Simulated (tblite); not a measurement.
Parent: `[CH:1]#[C:2][CH2:3][NH:4][SiH2:5][C:6]([F:7])([F:8])[F:9]` with C2–C3–N4–Si5 -86°, C3–N4–Si5–C6 -173°, C4H6F3NSi.

The geometries are computed with GFN2-xTB (gas phase). One conformer each, not checked by frequencies here.

```json
{"coordinate of the parent": "C1≡C2", "value": "1.197 Å"}
{"coordinate of the parent": "C2–C3", "value": "1.453 Å"}
{"coordinate of the parent": "C3–N4", "value": "1.454 Å"}
{"coordinate of the parent": "N4–Si5", "value": "1.706 Å"}
{"coordinate of the parent": "Si5–C6", "value": "1.939 Å"}
{"coordinate of the parent": "C6–F7", "value": "1.348 Å"}
{"coordinate of the parent": "C6–F8", "value": "1.352 Å"}
{"coordinate of the parent": "C6–F9", "value": "1.348 Å"}
{"coordinate of the parent": "C1–C2–C3", "value": "177.7°"}
{"coordinate of the parent": "C2–C3–N4", "value": "113.1°"}
{"coordinate of the parent": "C3–N4–Si5", "value": "123.0°"}
{"coordinate of the parent": "N4–Si5–C6", "value": "102.4°"}
{"coordinate of the parent": "Si5–C6–F7", "value": "112.0°"}
{"coordinate of the parent": "Si5–C6–F8", "value": "113.5°"}
{"coordinate of the parent": "Si5–C6–F9", "value": "113.2°"}
{"coordinate of the parent": "F7–C6–F8", "value": "105.9°"}
{"coordinate of the parent": "F7–C6–F9", "value": "105.9°"}
{"coordinate of the parent": "F8–C6–F9", "value": "105.7°"}
```

Question: How does the shared frame change in `[CH:1]#[C:2][SiH2:3][CH2:4][NH:5][SiH2:6][C:7]([F:8])([F:9])[F:10]` with C2–Si3–C4–N5 55°, Si3–C4–N5–Si6 144°, C4–N5–Si6–C7 -176°, C4H8F3NSi2? Atoms pair as C3 = C4, N4 = N5, Si5 = Si6, C6 = C7, F7 = F10, F8 = F9, F9 = F8 (parent first).

Answer: 
| parent | relative | value in the relative | change |
| --- | --- | --- | --- |
| C3–N4 | C4–N5 | 1.453 Å | -0.001 |
| N4–Si5 | N5–Si6 | 1.698 Å | -0.008 |
| Si5–C6 | Si6–C7 | 1.936 Å | -0.003 |
| C6–F7 | C7–F10 | 1.348 Å | 0.000 |
| C6–F8 | C7–F9 | 1.353 Å | +0.001 |
| C6–F9 | C7–F8 | 1.349 Å | +0.001 |
| C3–N4–Si5 | C4–N5–Si6 | 124.6° | +1.6 |
| N4–Si5–C6 | N5–Si6–C7 | 102.3° | -0.1 |
| Si5–C6–F7 | Si6–C7–F10 | 112.1° | +0.1 |
| Si5–C6–F8 | Si6–C7–F9 | 113.5° | 0.0 |
| Si5–C6–F9 | Si6–C7–F8 | 113.3° | +0.1 |
| F7–C6–F8 | F10–C7–F9 | 105.8° | -0.1 |
| F7–C6–F9 | F10–C7–F8 | 105.9° | 0.0 |
| F8–C6–F9 | F9–C7–F8 | 105.6° | -0.1 |

Of the parent's bonds, N4–Si5 changes most (-0.008 Å). Bonds of the relative outside the shared frame: C1≡C2 1.203, C2–Si3 1.851, Si3–C4 1.916 Å. Point group C1 → C1.

Question: How does the shared frame change in `[CH:1]#[C:2][CH2:3][NH:4][Si@H:5]([F:6])[C:7]([F:8])([F:9])[F:10]` with C2–C3–N4–Si5 -89°, C3–N4–Si5–F6 -54°, C4H5F4NSi? Atoms pair as C1 = C1, C2 = C2, C3 = C3, N4 = N4, Si5 = Si5, C6 = C7, F7 = F9, F8 = F10, F9 = F8 (parent first).

Answer: 
```tsv
parent	relative	value in the relative	change
C1≡C2	C1≡C2	1.197 Å	0.000
C2–C3	C2–C3	1.451 Å	-0.002
C3–N4	C3–N4	1.459 Å	+0.005
N4–Si5	N4–Si5	1.699 Å	-0.007
Si5–C6	Si5–C7	1.938 Å	-0.001
C6–F7	C7–F9	1.347 Å	-0.001
C6–F8	C7–F10	1.354 Å	+0.002
C6–F9	C7–F8	1.343 Å	-0.005
C1–C2–C3	C1–C2–C3	177.5°	-0.2
C2–C3–N4	C2–C3–N4	112.7°	-0.4
C3–N4–Si5	C3–N4–Si5	123.2°	+0.2
N4–Si5–C6	N4–Si5–C7	104.1°	+1.7
Si5–C6–F7	Si5–C7–F9	112.1°	+0.1
Si5–C6–F8	Si5–C7–F10	112.3°	-1.2
Si5–C6–F9	Si5–C7–F8	114.3°	+1.1
F7–C6–F8	F9–C7–F10	105.6°	-0.3
F7–C6–F9	F9–C7–F8	106.2°	+0.3
F8–C6–F9	F10–C7–F8	105.7°	0.0
```

Of the parent's bonds, N4–Si5 changes most (-0.007 Å). Bonds of the relative outside the shared frame: Si5–F6 1.604 Å. Point group C1 → C1.

Question: How does the shared frame change in `[CH:1]#[C:2][CH2:3][SiH2:4][NH:5][SiH2:6][C:7]([F:8])([F:9])[F:10]` with C2–C3–Si4–N5 178°, C3–Si4–N5–Si6 180°, Si4–N5–Si6–C7 -11°, C4H8F3NSi2? Atoms pair as N4 = N5, Si5 = Si6, C6 = C7, F7 = F9, F8 = F10, F9 = F8 (parent first).

Answer: 
```
   parent    relative  value in the relative  change
   N4–Si5      N5–Si6                1.712 Å  +0.006
   Si5–C6      Si6–C7                1.933 Å  -0.006
    C6–F7       C7–F9                1.350 Å  +0.002
    C6–F8      C7–F10                1.350 Å  -0.002
    C6–F9       C7–F8                1.349 Å  +0.001
N4–Si5–C6   N5–Si6–C7                 104.0°    +1.6
Si5–C6–F7   Si6–C7–F9                 112.1°    +0.1
Si5–C6–F8  Si6–C7–F10                 113.6°    +0.1
Si5–C6–F9   Si6–C7–F8                 113.3°    +0.1
 F7–C6–F8   F9–C7–F10                 105.6°    -0.3
 F7–C6–F9    F9–C7–F8                 105.7°    -0.2
 F8–C6–F9   F10–C7–F8                 105.8°    +0.1
```

Of the parent's bonds, N4–Si5 and Si5–C6 change most and about equally (-0.006 to +0.006 Å). Bonds of the relative outside the shared frame: C1≡C2 1.197, C2–C3 1.441, C3–Si4 1.910, Si4–N5 1.765 Å. Point group C1 → C1.

Time and hardware: 4 timed runs behind this (GFN2-xTB geometry optimisation; inputs of 15 to 18 atoms) needed 1.1 to 3.6 s of wall time each, on one thread of Arm Neoverse N1 or Arm Neoverse V1. The hosts were shared with other jobs.
